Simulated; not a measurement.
**Which method gave which barrier?**

Saddle point of C2H6BFO, singlet (C₂H₆BFO ([CH3][O][B]([CH3])[F]) → C₂H₅BO ([CH3][B]1[CH2][O]1) + HF; bonds formed: B1–C4, F2–H5; bonds broken: B1–F2, C4–H5), PBE0-D4/def2-TZVP structure:

```tsv
atom	x (Å)	y (Å)	z (Å)
B1	0.1045	-0.2108	-0.2423
F2	-1.2683	0.2965	-1.2376
O3	1.2960	0.0625	-0.8139
C4	0.7316	1.2871	-0.2381
H5	-0.7118	1.0448	-0.6391
C6	-0.4206	-1.3220	0.7004
H7	0.6774	2.0780	-0.9873
H8	1.2175	1.6082	0.6798
H9	-1.3726	-1.0662	1.1657
H10	0.3112	-1.5338	1.4835
H11	-0.5649	-2.2443	0.1293
```

Program: an electronic-structure code. Basis: def2-TZVPP, with def2-QZVPP for the basis limit. Cores are frozen in the correlated methods. Extrapolation: Hartree–Fock as exp(−7.88 √X), correlation as X^−2.97. Four methods, as single points on the PBE0-D4 structures, gave these electronic barriers from the start structure: 3.393, 3.679, 4.243, 4.825 eV.

Task: The methods were, in alphabetical order, BHLYP-D4, HF, PBE-D4, PBE0-D4. Which gave which? (Judge from chemistry; the calculation decides.)

Result: By the calculation: PBE-D4 3.393; PBE0-D4 3.679; BHLYP-D4 4.243; HF 4.825 eV. For comparison, CCSD(T) at an estimated basis limit (MP2 extrapolated from triple and quadruple zeta, plus CCSD(T) − MP2 in triple zeta) gives 3.907 eV.

T1 diagnostic: at most 0.014.

Labels in which every atom is bracketed show which atoms are joined, not bond orders.

For scale, one of the runs: CCSD(T)/def2-TZVPP, 239 basis functions, launched by `dft run in.yaml --threads 4 --pin off --events-out ev --progress --plain --max-ram 9574MiB`. Time: 2.2 min of wall clock on 4 CPU threads of an Arm Neoverse V1; the host was shared. Peak host memory: 5 GiB.
